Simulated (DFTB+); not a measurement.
DFTB+ input (SCC-DFTB): The folder sk holds the Slater-Koster set scc that CP2K ships.

```
Geometry = xyzFormat {
14

C     -2.31833500     0.59078600     0.05953600
C     -0.86022900     0.23165000     0.02338800
C      0.13772600     1.19887000     0.12517900
C      1.46850600     0.81439300     0.08627300
C      1.76756200    -0.53622900    -0.05434100
N      0.83270600    -1.47844700    -0.15346700
C     -0.44164800    -1.09116700    -0.11421800
H     -2.57769200     1.27178600    -0.75425800
H     -2.57927000     1.08922700     0.99588900
H     -2.94421700    -0.29667800    -0.03360000
H     -0.12818800     2.24409400     0.23396700
H      2.26335000     1.54459000     0.16315700
H      2.79825700    -0.87266800    -0.08850700
H     -1.18267800    -1.88103500    -0.19727800
}
Driver = GeometryOptimization {
  Optimizer = Rational {}
  MaxSteps = 500
  OutputPrefix = "geo_end"
  Convergence { GradElem = 1e-5 }
}
Hamiltonian = DFTB {
  SCC = Yes
  SCCTolerance = 1e-8
  MaxSCCIterations = 300
  Charge = 0
  SlaterKosterFiles = Type2FileNames {
    Prefix = "sk/"
    Separator = ""
    Suffix = ".spl"
    LowerCaseTypeName = Yes
  }
  MaxAngularMomentum {
    C = "p"
    H = "s"
    N = "p"
  }
  Filling = Fermi { Temperature [K] = 0 }
}
ParserOptions { ParserVersion = 14 }
```

Output:

```
|===============================================================================
|
|
|  Copyright (C) 2006 - 2025  DFTB+ developers group
|
|===============================================================================
|
|  When publishing results obtained with DFTB+, please cite the following
|  reference:
|
|    Recent Developments in DFTB+, a Software Package for Efficient Atomistic
|    Quantum Mechanical Simulations, J. Phys. Chem. A 129, 5373−5390 (2025).
|    [https://doi.org/10.1021/acs.jpca.5c01146]
|
|  You should also cite additional publications crediting the parametrization
|  data you use. Please consult the documentation of the SK-files for the
|  references.
|
|===============================================================================

Reading input file 'dftb_in.hsd'
Parser version: 14

--------------------------------------------------------------------------------
Reading SK-files:
./sk/cc.spl
./sk/cn.spl
./sk/ch.spl
./sk/nn.spl
./sk/nh.spl
./sk/hh.spl
Done.

Processed input in HSD format written to 'dftb_pin.hsd'

Starting initialization...
--------------------------------------------------------------------------------
Mode:                        Geometry optimisation relaxation
Self consistent charges:     Yes
SCC-tolerance:                 0.100000E-07
Max. scc iterations:                    300
Shell resolved Hubbard:      No
Spin polarisation:           No
Nr. of up electrons:            18.000000
Nr. of down electrons:          18.000000
Periodic boundaries:         No
Electronic solver:           Relatively robust
Mixer:                       Broyden mixer
Mixing parameter:                  0.200000
Nr. of chrg. vec. in memory:            300
Max. SCC-cycles:                        300
Max. nr. of geometry steps:             500
Electronic temperature:              0.100000E-07 H      0.272114E-06 eV
Initial charges:             Set automatically (system chrg:   0.000E+00)
Included shells:             C:  s, p
                             N:  s, p
                             H:  s
Extra options:
                             Mulliken analysis
Force type                   original
[...]
    4       4.09950353
    5       3.93327987
    6       5.21383127
    7       3.94758591
    8       0.93252999
    9       0.93253005
   10       0.93919996
   11       0.93283190
   12       0.93036436
   13       0.95345833
   14       0.95344421

l-shell populations (up)
 Atom Sh.   l       Population
    1   1   0       1.25179818
    1   2   1       2.92447111
    2   1   0       1.18205732
    2   2   1       2.81196707
    3   1   0       1.21600778
    3   2   1       2.84513918
    4   1   0       1.21658883
    4   2   1       2.88291470
    5   1   0       1.18258206
    5   2   1       2.75069781
    6   1   0       1.47360550
    6   2   1       3.74022576
    7   1   0       1.18726969
    7   2   1       2.76031622
    8   1   0       0.93252999
    9   1   0       0.93253005
   10   1   0       0.93919996
   11   1   0       0.93283190
   12   1   0       0.93036436
   13   1   0       0.95345833
   14   1   0       0.95344421

Orbital populations (up)
 Atom Sh.   l   m       Population  Label
    1   1   0   0       1.25179818  s
    1   2   1  -1       0.98375479  p_y
    1   2   1   0       0.98193137  p_z
    1   2   1   1       0.95878495  p_x
    2   1   0   0       1.18205732  s
    2   2   1  -1       0.92514973  p_y
    2   2   1   0       0.98772328  p_z
    2   2   1   1       0.89909406  p_x
    3   1   0   0       1.21600778  s
    3   2   1  -1       0.93164401  p_y
    3   2   1   0       0.98782475  p_z
    3   2   1   1       0.92567042  p_x
    4   1   0   0       1.21658883  s
    4   2   1  -1       0.93666799  p_y
    4   2   1   0       1.01716056  p_z
    4   2   1   1       0.92908615  p_x
    5   1   0   0       1.18258206  s
    5   2   1  -1       0.88072444  p_y
    5   2   1   0       0.95214640  p_z
    5   2   1   1       0.91782697  p_x
    6   1   0   0       1.47360550  s
    6   2   1  -1       1.58505872  p_y
    6   2   1   0       1.11666306  p_z
    6   2   1   1       1.03850399  p_x
    7   1   0   0       1.18726969  s
    7   2   1  -1       0.90542550  p_y
    7   2   1   0       0.96123878  p_z
    7   2   1   1       0.89365194  p_x
    8   1   0   0       0.93252999  s
    9   1   0   0       0.93253005  s
   10   1   0   0       0.93919996  s
   11   1   0   0       0.93283190  s
   12   1   0   0       0.93036436  s
   13   1   0   0       0.95345833  s
   14   1   0   0       0.95344421  s

Fermi level:                        -0.1397171586 H           -3.8019 eV
Band energy:                       -15.1586194523 H         -412.4870 eV
TS:                                  0.0000000000 H            0.0000 eV
Band free energy (E-TS):           -15.1586194523 H         -412.4870 eV
Extrapolated E(0K):                -15.1586194523 H         -412.4870 eV
Input / Output electrons (q):     36.0000000000     36.0000000000

Energy H0:                         -15.8361161146 H         -430.9226 eV
Energy SCC:                          0.0072128252 H            0.1963 eV
Total Electronic energy:           -15.8289032894 H         -430.7264 eV
Repulsive energy:                    0.5128003954 H           13.9540 eV
Total energy:                      -15.3161028940 H         -416.7724 eV
Extrapolated to 0:                 -15.3161028940 H         -416.7724 eV
Total Mermin free energy:          -15.3161028940 H         -416.7724 eV
Force related energy:              -15.3161028940 H         -416.7724 eV

Non-constrained calculation

SCC converged

Full geometry written in geo_end.{xyz|gen}

Dipole moment:   -0.25881575    0.45122701    0.04683500 au
Dipole moment:   -0.65784408    1.14690476    0.11904270 Debye

Geometry converged
```

The geometry given is a B3LYP-D3(BJ)/def2-TZVP minimum.
